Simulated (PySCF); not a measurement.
## Working with the constants of TeAt

UHF-CCSD(T) constants of TeAt, ²Π (doublet), unpaired electrons π ↑ (PySCF, scalar-relativistic core potentials, basis sets Te def2-SVP with ECP28, At def2-SVP with ECP60; masses 129.9062 and 209.9871 u):

```
ωe            : 174.1 cm⁻¹
ωexe          : 0.318 cm⁻¹
Be            : 0.026388 cm⁻¹
αe            : 6.17e-05 cm⁻¹
De to Te + At : 1.46 eV
```

Q: What force constant and bond length do these constants imply?

A: Reduced mass μred = 80.256 u; k = 5.8918×10⁻⁷·μred·ωe² (u, cm⁻¹, mdyn/Å) = 1.43 mdyn/Å; Re = √(16.8576/(μred·Be)) (u, cm⁻¹, Å) = 2.821 Å.

Q: Estimate the centrifugal constant D from the Kratzer relation and find the Dunham coefficient a1.

A: D = 4Be³/ωe² = 2.42e-09 cm⁻¹; a1 = −1 − αeωe/(6Be²) = -3.57.

Correlated steps freeze 8 core orbitals. Correlated levels converge slowly with the basis: in double zeta they bind strong bonds too weakly, by up to about 1 eV, and carry superposition errors of some tenths. These are scalar-relativistic numbers at best; spin–orbit coupling would shift them, the dissociation energy most. The state was picked by a PBE0 search and need not be the measured ground state.
